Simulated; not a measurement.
Species: the polonium ion Po3+. Configuration: [Hg] 6d1 (not the ground configuration).

Method: Dirac Kohn-Sham, exchange-only B88, spin-unpolarised, spherical densities, finite nucleus; open shells are shared between the two j in proportion to 2j + 1; Fermi nuclear charge, rms radius 5.5628 fm; computed with a radial shooting solver on a logarithmic mesh with Libxc functionals.

Energy parts (eV):
part                   energy
total              -605034.10
kinetic             710092.12
electron-nucleus  -1533497.35
Hartree             229327.26
exchange            -10956.12

Orbitals (lengths in bohr, moments of r in powers of bohr; r(max) is where P^2 peaks; r(90%) holds 90 % of the orbital's charge):
orbital  occ.  eigenvalue (eV)      <r>    r(max)      <r^2>  r(90%)  small-component weight
1s1/2       2        -93074.64  0.01554  0.009479  0.0003357  0.0285                1.03e-01
2s1/2       2        -16809.71  0.06468   0.05548   0.005019   0.102                2.39e-02
2p1/2       2        -16168.44  0.05291   0.04040   0.003516  0.0887                2.40e-02
2p3/2       4        -13711.63  0.06208   0.04835   0.004694   0.101                2.10e-02
3s1/2       2        -4102.287   0.1681    0.1562    0.03249   0.248                8.09e-03
3p1/2       2        -3810.084   0.1587    0.1452    0.02944   0.239                8.04e-03
3p3/2       4        -3258.142   0.1754    0.1612    0.03573   0.263                7.15e-03
3d3/2       4        -2777.465   0.1521    0.1249    0.02715   0.237                7.04e-03
3d5/2       6        -2660.888   0.1571    0.1293    0.02885   0.243                6.81e-03
4s1/2       2        -977.2360   0.3700    0.3501     0.1547   0.531                2.82e-03
4p1/2       2        -849.2250   0.3704    0.3471     0.1562   0.538                2.72e-03
4p3/2       4        -712.2575   0.4053    0.3793     0.1867   0.587                2.38e-03
4d3/2       4        -503.5634   0.4079    0.3696     0.1921   0.607                2.17e-03
4d5/2       6        -478.0035   0.4189    0.3793     0.2024   0.623                2.09e-03
4f5/2       6        -206.5506   0.4261    0.3324     0.2161   0.672                1.73e-03
5s1/2       2        -201.8076   0.8098    0.7539     0.7345    1.15                7.91e-04
4f7/2       8        -200.5702   0.4321    0.3368     0.2222   0.682                1.70e-03
5p1/2       2        -156.6444   0.8587    0.7865     0.8302    1.23                7.03e-04
5p3/2       4        -129.4162   0.9458    0.8619      1.007    1.36                5.93e-04
5d3/2       4         -65.4878    1.141    0.9806      1.492    1.70                4.08e-04
5d5/2       6         -61.9820    1.178     1.009      1.590    1.75                3.84e-04
6s1/2       2         -44.6828    1.918     1.736      4.105    2.74                1.58e-04
6p1/2       0         -33.6587    2.190     1.952      5.374    3.15                1.21e-04
6p3/2       0         -29.9031    2.409     2.156      6.490    3.46                1.01e-04
7s1/2       0         -17.3521    4.080     3.891      18.47    5.71                4.42e-05
6d3/2     0.4         -17.2917    3.354     2.984      12.62    4.85                5.46e-05
6d5/2     0.6         -16.9241    3.429     3.062      13.19    4.95                5.30e-05
5f5/2       0         -12.8531    3.099     2.491      11.49    4.94                5.35e-05
5f7/2       0         -12.7775    3.135     2.533      11.73    4.99                5.18e-05

The highest occupied level is 6d5/2 at -16.924 eV. The configuration is held as typed, so some empty levels lie below it. Summed over all electrons, <r^2> = 50.85 bohr^2, which gives a Langevin (diamagnetic) susceptibility term of -40.3 x 10^-6 cm^3/mol.

Run on one thread of a shared host, so times are rough (Arm Neoverse V2): 0.18 s of CPU time, 0.18 s wall, 15 iterations on 2297 mesh points.
